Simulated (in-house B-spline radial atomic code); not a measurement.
The outermost shell (largest non-relativistic mean radius) with and without relativity; Dirac values are averaged over j. Computed with a radial B-spline atomic code at the basis-set limit: non-relativistic Hartree-Fock and Dirac-Hartree-Fock, averages of the configuration (point nuclei without relativity, finite nuclei with it).

For ions that NIST doesn't list, the configuration is carried over from the isoelectronic series.

| ion | configuration | outermost shell | radius non-relativistic (bohr) | radius Dirac (bohr) | radius change (%) | level non-relativistic (eV) | level Dirac (eV) | spin-orbit splitting (eV) |
| --- | --- | --- | --- | --- | --- | --- | --- | --- |
| P+ | [Ne] 3s2 3p2 | 3p | 2.1466 | 2.1463 | -0.013099 | -18.917 | -18.904 | 0.064047 |
| Co+ | [Ar] 3d8 | ? | ? | ? | ? | ? | ? | ? |
| Xe+ | [Kr] 4d10 5s2 5p5 | 5p | 2.2217 | 2.1975 | -1.089 | -21.395 | -21.484 | 1.5081 |
| Lu+ | [Xe] 4f14 6s2 | 6s | 3.6551 | 3.4235 | -6.3369 | -11.939 | -12.772 | - |
| Tl+ | [Xe] 4f14 5d10 6s2 | 6s | 2.8097 | 2.472 | -12.02 | -15.942 | -18.763 | - |
| Bi+ | [Xe] 4f14 5d10 6s2 6p2 | ? | ? | ? | ? | ? | ? | ? |
| Am+ | [Rn] 5f7 7s1 | 7s | 4.5827 | 3.9513 | -13.779 | -9.318 | -10.883 | - |
| Bk+ | [Rn] 5f9 7s1 | ? | ? | ? | ? | ? | ? | ? |
| Mt+ | [Rn] 5f14 6d6 7s2 | 7s | 3.3312 | 2.5839 | -22.435 | -13.424 | -18.909 | - |
| Fl+ | [Rn] 5f14 6d10 7s2 7p1 | 7p | 3.4295 | 3.1717 | -7.5182 | -12.317 | -13.181 | 5.2775 |

Task: Fill in the row of Co+.

Result: outermost shell: 3d; radius non-relativistic (bohr): 1.096; radius Dirac (bohr): 1.1019; radius change (%): 0.53996; level non-relativistic (eV): -19.794; level Dirac (eV): -19.63; spin-orbit splitting (eV): 0.21495.

Task: Fill in the row of Bi+.

Result: outermost shell: 6p; radius non-relativistic (bohr): 2.9073; radius Dirac (bohr): 2.8111; radius change (%): -3.3081; level non-relativistic (eV): -14.879; level Dirac (eV): -15.128; spin-orbit splitting (eV): 2.3384.

Task: Fill in the row of Bk+.

Result: outermost shell: 7s; radius non-relativistic (bohr): 4.5041; radius Dirac (bohr): 3.847; radius change (%): -14.591; level non-relativistic (eV): -9.477; level Dirac (eV): -11.175.

Cost: 20 timed runs behind this needed 0.04 to 2.5 s of wall time each (median 0.5 s), on one thread (processor not recorded).
